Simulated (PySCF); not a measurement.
**Nuclear repulsion and electron count by hand**

System: Cl2Ge, triplet, geometry from GFN2-xTB (the spin is typed, not shown lowest). Level: PBE/aug-cc-pVDZ (PySCF). Sums are taken with unrounded values, so a last digit can differ.

Coordinates (Å):

```
atom         x         y         z
----  --------  --------  --------
Ge1   -0.00037  -0.00860   0.64162
Cl2    1.14360   1.44227  -0.58401
Cl3   -1.14290  -1.42609  -0.62375
```

Problem. Work out the nuclear repulsion energy and the numbers of alpha and beta electrons.

Solution. In atomic units each pair adds Z_i Z_j / r_ij, with r in bohr (1 bohr = 0.529177 Å).
| pair | r (Å) | r (bohr) | Z_i Z_j | term (Eh) |
|---|---|---|---|---|
| Ge1-Cl2 | 2.2172 | 4.1898 | 544 | 129.8378 |
| Ge1-Cl3 | 2.2172 | 4.1898 | 544 | 129.8378 |
| Cl2-Cl3 | 3.6684 | 6.9323 | 289 | 41.6891 |
The sum is 301.3647 Eh; PySCF gives 301.3647 Eh. The atomic numbers add up to 66, so at charge +0 there are 66 electrons; multiplicity 3 means 2 unpaired, so 34 alpha and 32 beta.
